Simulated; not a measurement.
Values are calculated unless marked as measured or tabulated.
Ionisation of Db3+, [Rn] 5f14 6d2, to Db4+, [Rn] 5f14 6d1, under several functionals. Non-relativistic Kohn-Sham, spin-unpolarised, spherical densities, point nucleus; a radial shooting solver on a logarithmic mesh with Libxc functionals.

functional                                        E(Db3+) (hartree)  Exc (hartree)  IE (eV)  -e(HOMO) (eV)  <r> HOMO (bohr)  IE error (eV)
XLYP                                                    -35131.2481      -542.9701   34.166         28.700            2.022         +1.166
PBE                                                     -35129.0007      -540.7274   34.183         28.726            2.005         +1.183
LDA (Slater exchange, Perdew-Zunger correlation)        -35117.2541      -528.8995   34.508         29.044            2.002         +1.508
AM05                                                    -35117.4785      -529.1343   34.190         28.731            1.995         +1.190
TPSS                                                    -35128.1400      -539.8526   34.068         28.611            1.997         +1.068
LDA (Slater exchange, VWN5 correlation)                 -35117.2825      -528.9278   34.513         29.049            2.001         +1.513

NIST Atomic Spectra Database: 33 eV (theoretical). Closest: TPSS. The Delta-SCF values span 0.45 eV, the total energies 13.99 hartree. The highest occupied level is 6d. Relativity is left out here, which matters for elements this heavy. Spin polarisation and multiplet splitting are left out, so open shells lie too high by an amount that depends on their filling.

Beside tabulated values, note that spin-unpolarised runs miss the spin-polarisation part of the exchange energy of open shells.

Timing: 12 timed runs behind this needed 0.11 to 0.13 s of wall time each (median 0.12 s), on one thread (processor not recorded).
